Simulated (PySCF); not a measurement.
MCl for M along the sixth-period p block

CCSD(T) with double-zeta basis sets in PySCF, for the lowest determinant that a PBE0 search found; no spin–orbit coupling. De refers to high-spin ground-configuration atoms.

| M | basis | reference, frozen orbitals | state (unpaired electrons) | Re (Å) | ωe (cm⁻¹) | De (eV) |
| --- | --- | --- | --- | --- | --- | --- |
| Tl | def2-SVP | RHF, 9 | singlet (closed shell) | 2.520 | 302 | 3.88 |
| Pb | def2-SVP | UHF, 9 | doublet (π ↑) | 2.499 | 324 | 3.15 |
| Bi | def2-SVP | UHF, 9 | triplet (π ↑↑) | 2.490 | 332 | 2.28 |
| At | def2-SVP | RHF, 9 | singlet (closed shell) | 2.498 | 329 | 1.69 |

The shortest bond is that of BiCl (2.490 Å), the longest that of TlCl (2.520 Å). TlCl is bound most strongly (3.88 eV) and AtCl least (1.69 eV).

The state changes along the series, so neighbouring rows are not always alike in their bonding.

Correlated steps freeze 9 core orbitals. Correlated levels converge slowly with the basis: in double zeta they bind strong bonds too weakly, by up to about 1 eV, and carry superposition errors of some tenths. These are scalar-relativistic numbers at best; spin–orbit coupling would shift them, the dissociation energy most. Where the molecule has an RHF reference, its open-shell atoms are computed with UHF. States were picked by a PBE0 search and need not be the measured ground states.
